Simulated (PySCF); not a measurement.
Isomers of C6H10N2Si, mass 138.061 u with the commonest isotopes. Theory: PBE0/pcSseg-1 in PySCF (dipole) on a GFN2-xTB geometry, gas phase. One conformer each, none proved a minimum here; rigid rotors.

Task: Order these by radius of gyration √(Σ m r²/M), smallest first.
A. `[CH:1]#[C:2][Si@@H:3]([C:4]#[N:5])[CH2:6][CH2:7][NH:8][CH3:9]` with C2–Si3–C6–C7 59°, Si3–C6–C7–N8 173°, C6–C7–N8–C9 178°
B. `[N:1]#[C:2][CH2:3][Si@H:4]1[CH2:5][CH:6]=[N:7][CH2:8][CH2:9]1` with C2–C3–Si4–C5 64°, C3–Si4–C5–C6 86°, Si4–C5–C6–N7 46°, C6–N7–C8–C9 -59°, N7–C8–C9–Si4 58°
C. `[CH:1]#[C:2][C@@H:3]([C:4]#[N:5])[CH2:6][CH2:7][NH:8][SiH3:9]` with C2–C3–C6–C7 179°, C3–C6–C7–N8 -58°, C6–C7–N8–Si9 -70°
D. `[CH3:1][CH2:2][c:3]1[n:4][n:5][cH:6][cH:7][c:8]1[SiH3:9]` with C1–C2–C3–N4 -87°

Result: D (2.157 Å), B (2.281 Å), C (2.506 Å), A (2.706 Å).

Task: Order these by rotational constant A, smallest first.
A. `[CH:1]#[C:2][C@@H:3]([C:4]#[N:5])[CH2:6][CH2:7][NH:8][SiH3:9]` with C2–C3–C6–C7 179°, C3–C6–C7–N8 -58°, C6–C7–N8–Si9 -70°
B. `[CH3:1][NH:2][C@@H:3]1[SiH2:4][C@@:5]12[CH2:6][C@@H:7]2[C:8]#[N:9]` with C1–N2–C3–Si4 -83°
C. `[CH3:1][CH2:2][c:3]1[n:4][n:5][cH:6][cH:7][c:8]1[SiH3:9]` with C1–C2–C3–N4 -87°
D. `[CH3:1][N:2]([CH3:3])[C@@H:4]1[CH:5]=[CH:6][Si@@H:7]1[C:8]#[N:9]` with C1–N2–C4–C5 -62°
E. `[CH:1]#[C:2][Si@@:3]1([NH:4][CH3:5])[CH:6]=[CH:7][CH2:8][NH:9]1` with C2–Si3–N4–C5 -34°
F. `[cH:1]1[n:2][c:3]([CH:4]2[CH2:5][SiH2:6][CH2:7]2)[cH:8][nH:9]1` with N2–C3–C4–C5 54°, C3–C4–C5–Si6 -97°, C4–C5–Si6–C7 -15°, C5–Si6–C7–C4 15°, C3–C4–C7–Si6 97°
G. `[N:1]#[C:2][CH2:3][Si@H:4]1[CH2:5][CH:6]=[N:7][CH2:8][CH2:9]1` with C2–C3–Si4–C5 64°, C3–Si4–C5–C6 86°, Si4–C5–C6–N7 46°, C6–N7–C8–C9 -59°, N7–C8–C9–Si4 58°

Result: C (1719 MHz), D (1834 MHz), E (2035 MHz), A (2121 MHz), B (2182 MHz), G (2954 MHz), F (3462 MHz).

Task: Order these by rotational constant C, largest first.
A. `[CH:1]#[C:2][C@@H:3]([C:4]#[N:5])[CH2:6][CH2:7][NH:8][SiH3:9]` with C2–C3–C6–C7 179°, C3–C6–C7–N8 -58°, C6–C7–N8–Si9 -70°
B. `[CH:1]#[C:2][Si@@H:3]([C:4]#[N:5])[CH2:6][CH2:7][NH:8][CH3:9]` with C2–Si3–C6–C7 59°, Si3–C6–C7–N8 173°, C6–C7–N8–C9 178°
C. `[CH3:1][CH2:2][c:3]1[n:4][n:5][cH:6][cH:7][c:8]1[SiH3:9]` with C1–C2–C3–N4 -87°
D. `[CH:1]#[C:2][Si@@:3]1([NH:4][CH3:5])[CH:6]=[CH:7][CH2:8][NH:9]1` with C2–Si3–N4–C5 -34°
E. `[N:1]#[C:2][CH2:3][Si@H:4]1[CH2:5][CH:6]=[N:7][CH2:8][CH2:9]1` with C2–C3–Si4–C5 64°, C3–Si4–C5–C6 86°, Si4–C5–C6–N7 46°, C6–N7–C8–C9 -59°, N7–C8–C9–Si4 58°
F. `[CH3:1][N:2]([CH3:3])[C@@H:4]1[CH:5]=[CH:6][Si@@H:7]1[C:8]#[N:9]` with C1–N2–C4–C5 -62°

Result: D (887.3 MHz), F (849.4 MHz), C (817.4 MHz), E (749.6 MHz), A (617.4 MHz), B (514.1 MHz).

```json
{"SMILES": "CCc1nnccc1[SiH3]", "point group": "C1", "Ia (u·Å²)": "293.93", "Ib (u·Å²)": "372.92", "Ic (u·Å²)": "618.24", "κ": "0.19", "μa (D)": "2.80", "μb (D)": "2.30", "μc (D)": "0.49"}
{"SMILES": "CN(C)[C@@H]1C=C[Si@@H]1C#N", "point group": "C1", "Ia (u·Å²)": "275.52", "Ib (u·Å²)": "425.47", "Ic (u·Å²)": "595.00", "κ": "-0.31", "μa (D)": "2.81", "μb (D)": "2.52", "μc (D)": "1.77"}
{"SMILES": "C#C[Si@@]1(NC)C=CCN1", "point group": "C1", "Ia (u·Å²)": "248.38", "Ib (u·Å²)": "469.00", "Ic (u·Å²)": "569.59", "κ": "-0.67", "μa (D)": "0.29", "μb (D)": "0.45", "μc (D)": "1.12"}
{"SMILES": "N#CC[Si@H]1CC=NCC1", "point group": "C1", "Ia (u·Å²)": "171.06", "Ib (u·Å²)": "590.86", "Ic (u·Å²)": "674.21", "κ": "-0.90", "μa (D)": "2.25", "μb (D)": "2.33", "μc (D)": "0.20"}
{"SMILES": "CN[C@@H]1[SiH2][C@@]12C[C@@H]2C#N", "point group": "C1", "Ia (u·Å²)": "231.64", "Ib (u·Å²)": "585.13", "Ic (u·Å²)": "628.97", "κ": "-0.91", "μa (D)": "3.89", "μb (D)": "0.26", "μc (D)": "1.73"}
{"SMILES": "c1nc(C2C[SiH2]C2)c[nH]1", "point group": "Cs", "Ia (u·Å²)": "145.96", "Ib (u·Å²)": "535.30", "Ic (u·Å²)": "589.06", "κ": "-0.93", "μa (D)": "3.78", "μb (D)": "1.10", "μc (D)": "0.00"}
{"SMILES": "C#C[C@@H](C#N)CCN[SiH3]", "point group": "C1", "Ia (u·Å²)": "238.30", "Ib (u·Å²)": "677.80", "Ic (u·Å²)": "818.61", "κ": "-0.83", "μa (D)": "1.43", "μb (D)": "2.71", "μc (D)": "0.52"}
{"SMILES": "C#C[Si@@H](C#N)CCNC", "point group": "C1", "Ia (u·Å²)": "240.47", "Ib (u·Å²)": "798.35", "Ic (u·Å²)": "983.10", "κ": "-0.85", "μa (D)": "3.64", "μb (D)": "2.86", "μc (D)": "0.17"}
```

Timing: 8 timed runs behind this (PBE0/pcSseg-1 NMR shielding; inputs of 19 atoms) needed 41 to 87 s of wall time each (median 67 s), on one thread of various Arm Neoverse and Intel Xeon processors. The hosts were shared, so the times are rough.
